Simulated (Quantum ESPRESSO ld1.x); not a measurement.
Species: Md+. Configuration: [Rn] 5f13 7s1. Method: Dirac Kohn-Sham, PBE, spin-unpolarised, spherical densities, point nucleus; open shells are shared between the two j in proportion to 2j + 1; computed with ld1.x of Quantum ESPRESSO 7.5.

Normalised radial functions P(r) = r R(r) (large component), r in bohr:

```
   r/bohr * 6s1/2, o 6p1/2 (the largest magnitude, 1.06, reaches the edge; | marks zero, & curves that meet)
0.0004969                             o *
0.0006843                             o *
0.0009349                             o *
 0.001287                             |o *
 0.001773                             |o *
 0.002442                             |o  *
 0.003336                             |o  *
 0.004593                             | o *
 0.006326                             |  &
 0.008711                             | *o
   0.0119                             |*  o
  0.01639                           * |    o
  0.02257                         *   |    o
  0.03108                       *     |   o
  0.04246                         *   |o
  0.05848                         o   |*
  0.08053                      o      |      *
   0.1109                         o   |     *
   0.1515                          *  |   o
   0.2086                  *          |        o
   0.2873                          *  |  o
   0.3957                  o          |            *
   0.5406                  o          |           *
   0.7444                   *         |      o
    1.025  *                          |                      o
    1.412      *                      |                       o
    1.929                  *          |             o
    2.656                          *  |    o
    3.658                             *o
    5.037                             &
    6.882                             &
    9.477                             &
```

6s1/2: eigenvalue -68.562 eV, 5 radial nodes at r = 0.0128, 0.0542, 0.140, 0.306, 0.650 bohr, <r> = 1.23 bohr, 90 % of the charge inside 1.75 bohr. 6p1/2: eigenvalue -44.392 eV, 4 radial nodes at r = 0.0442, 0.132, 0.305, 0.675 bohr, <r> = 1.37 bohr, 90 % of the charge inside 1.99 bohr.

Run time: the calculation behind this needed 1.1 s of wall time on one thread (processor not recorded).
